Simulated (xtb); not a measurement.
Intended: GaI3, triplet, at a GFN2-xTB geometry (such geometries of metal compounds can be far from the true shape) (a higher spin typed on purpose: for a closed-shell molecule this is an excited state), atoms displaced at random by about 0.06 Å a coordinate, GFN2-xTB run with xtb.

Here is a job for xtb.
```
$ xtb mol.xyz --gfn 2 --chrg 0 --uhf 2 --opt --alpb acetoonitrile --json

# file mol.xyz
4

Ga     0.40059091    -0.29633079    -0.75632129
I     -2.10654029    -1.26715682     0.15721048
I      0.10960850     2.36187053    -0.92977318
I      1.95628928    -0.63137692     1.33747699
```

Output, abridged:

```
   ID    Z sym.   atoms
    1   31 Ga     1
    2   53 I      2-4

           -------------------------------------------------
          |                Calculation Setup                |
           -------------------------------------------------

########################################################################
[ERROR] Program stopped due to fatal error
-2- Could not setup defaults
-1- solv_model_loadInternalParam: solvent: 'acetoonitrile' is not parametrized
########################################################################
```

Find the mistake and give the fix.

The solvent name is misspelt. The program stops before any SCF cycle: `-1- solv_model_loadInternalParam: solvent: 'acetoonitrile' is not parametrized`. Mend: a solvent from the ALPB list, or none as in the mended run.
```diff
-$ xtb mol.xyz --gfn 2 --chrg 0 --uhf 2 --opt --alpb acetoonitrile --json
+$ xtb mol.xyz --gfn 2 --chrg 0 --uhf 2 --opt --json
```
The mended run converges to -12.73544 Eh.
